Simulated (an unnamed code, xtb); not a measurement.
Pulling on the Ga1–F4 bond in FGaH4O (SMILES O.[F][GaH2]) (multiplicity 1 held, fragments rigid). Energies count from the point at 1.816 Å.
Geometry at that point (charge 0, multiplicity 1):
```
atom    x (Å)    y (Å)    z (Å)
----  -------  -------  -------
Ga     0.3546  -0.4193  -0.0457
H      0.6278  -1.1926   1.2783
H      1.2666  -0.1870  -1.2956
F     -1.4140  -0.2832  -0.4327
O      0.0384   1.6280   0.6115
H     -0.9085   1.5997   0.3859
H      0.4416   2.3020   0.0500
```

Restricted levels (R-, RO-) in cc, def2 and unpolarised 6-31G sets keep to the state of the molecule at rest. Unrestricted levels (U-) break spin symmetry where that is lower. Active spaces are followed from a long bond inwards. Left out are points that failed, MP2 points in a non-variational dive below the minimum, coupled-cluster points behind a sign of a changed root (a jump of the amplitudes, or a one-step jump against full CI or MRCI), small-basis points behind a change of solution, and semi-empirical points at long bonds. Curves can end on different states.

Correlated levels freeze the cores. Filled d and f shells under p-block atoms count as core.

Programs: unnamed code (Gaussian basis) for Hartree–Fock, density functionals and correlated methods; xtb for the GFN methods. Each number belongs to the level named beside it. The GFN methods have no spin term and hold the electronic entropy of 300 K.

Energies in kJ/mol.

```tsv
R (Å)	GFN2-xTB	R-HF/cc-pVDZ	U-HF/cc-pVDZ	R-MP2/cc-pVDZ	FIC-NEVPT4(SD) on CASSCF(6,4)/cc-pVDZ	FIC-MRCISD+Q on CASSCF(6,4)/cc-pVDZ
1.452	115	266	266	286	284	283
1.634	13	42	42	51	51	50
1.816	0	0	0	0	0	0
1.997	18	32	32	26	27	27
2.179	51	93	93	82	83	83
2.451	118	194	194	182	178	181
2.723	193	289	289	277	270	274
3.177	310	422	401	414	402	406
3.631	395	527	422	524	502	504
4.176	458	624	430	626	546	548
4.902	left out	710	432	715	570	560
5.810	left out	774	433	769	572	562
```

Doubts at one or more of the structures used: a restricted determinant that unrestricted orbitals would lower (R-HF/cc-pVDZ, R-MP2/cc-pVDZ); a spin-contaminated determinant (U-HF/cc-pVDZ); active orbitals that take no part (FIC-NEVPT4(SD) on CASSCF(6,4)/cc-pVDZ, FIC-MRCISD+Q on CASSCF(6,4)/cc-pVDZ).

The unnamed code is a quantum-chemistry and plane-wave program.
